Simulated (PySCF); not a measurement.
The aim was a calculation of I2Sn, charge -1, doublet, at a GFN2-xTB geometry (such geometries of metal compounds can be far from the true shape) (a state made from the parent by changing its charge; the spin is typed, not shown lowest) (core potentials on I, Sn) with WB97X/def2-SVP (PySCF).

The PySCF input:
```python
from pyscf import gto, scf, dft

mol = gto.Mole()
mol.atom = '''
    Sn    0.034956    0.016413    1.211152
    I     1.128029   -1.930600   -0.578273
    I    -1.161007    1.915116   -0.564324
'''
mol.basis = 'def2-svp'
mol.ecp = {'I': 'def2-svp', 'Sn': 'def2-svp'}
mol.charge = -1
mol.spin = 1
mol.verbose = 3
mol.build()

mf = dft.UKS(mol)
mf.xc = 'wb97x'
mf.omega = 0
mf.kernel()
```

The log (banner, timings and long lists left out):

```
converged SCF energy = -851.273896211967  <S^2> = 0.76336015  2S+1 = 2.0133158
```

Q: Diagnose this run.

A: mf.omega = 0 was set on a range-separated functional. The run ends without an error, but with the wrong result: -851.27390 Eh against -810.00489 Eh for the correct input (-41.27 Eh). Signs: <S^2> 0.76 in place of 0.75. Mend: drop the line.
```diff
 mf.xc = 'wb97x'
-mf.omega = 0
 mf.kernel()
```
